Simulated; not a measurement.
`N#C[SiH2]Cl` and `CC[SiH2]C#N` differ in one atom or group.

PBE0-D4/def2-TZVP geometries, multiplicity 1. Each molecule was computed in one conformer, which needn't be the lowest.

```tsv
property	`N#C[SiH2]Cl`
LUMO energy (PBE0/def2-TZVPP) / eV	-1.38
HOMO energy (PBE/def2-TZVPP) / eV	-8.29
size of the dipole moment (PBE/def2-TZVPP) / D	2.99
size of the dipole moment (ωB97M-V/def2-TZVPP) / D	3.08
ideal-gas entropy at 298 K and 1 bar (rigid rotor, harmonic PBE0-D4/def2-TZVP) / J/(mol·K)	307
HOMO–LUMO gap (ωB97M-V/def2-TZVPP) / eV	12.54
```

(1) Give the same properties after the change, and the shifts. (Best estimate.)

Results:

(1) Computed: 
```json
{"property": "LUMO energy (PBE0/def2-TZVPP) / eV", "`CC[SiH2]C#N`": "-0.48", "shift": "0.90"}
{"property": "HOMO energy (PBE/def2-TZVPP) / eV", "`CC[SiH2]C#N`": "-7.76", "shift": "0.53"}
{"property": "size of the dipole moment (PBE/def2-TZVPP) / D", "`CC[SiH2]C#N`": "3.95", "shift": "0.96"}
{"property": "size of the dipole moment (ωB97M-V/def2-TZVPP) / D", "`CC[SiH2]C#N`": "3.99", "shift": "0.91"}
{"property": "ideal-gas entropy at 298 K and 1 bar (rigid rotor, harmonic PBE0-D4/def2-TZVP) / J/(mol·K)", "`CC[SiH2]C#N`": "345", "shift": "38"}
{"property": "HOMO–LUMO gap (ωB97M-V/def2-TZVPP) / eV", "`CC[SiH2]C#N`": "12.68", "shift": "0.14"}
```

With PBE0 the HOMO rises by 0.61 eV and the LUMO rises by 0.90 eV, so the gap widens by about 0.29 eV. PBE moves the HOMO by 0.53 eV and ωB97M-V by 0.62 eV. The zero-point energy changes by 167.7 kJ/mol with +18 modes. Dipoles are sizes alone; their direction can turn.

Positive LUMOs are unbound, so they and the gaps depend on the basis.

Wall times of runs on species here (6 to 12 atoms): PBE0-D4/def2-TZVPP single point (2 runs), 2.1 s each; B97M-V/def2-TZVPP single point (2 runs), 4.6 to 8.5 s each; wB97M-V/def2-TZVPP single point (2 runs), 6.5 to 9 s each; PBE0-D4/def2-TZVP relaxation (2 runs), 15 to 17 s each; PBE0-D4/def2-TZVP vibrational analysis (2 runs), 52 s to 2.6 min each. They ran on 2 to 4 threads of Arm Neoverse V2 (where recorded). Some hosts were shared, so the times are rough. The program was a development build.
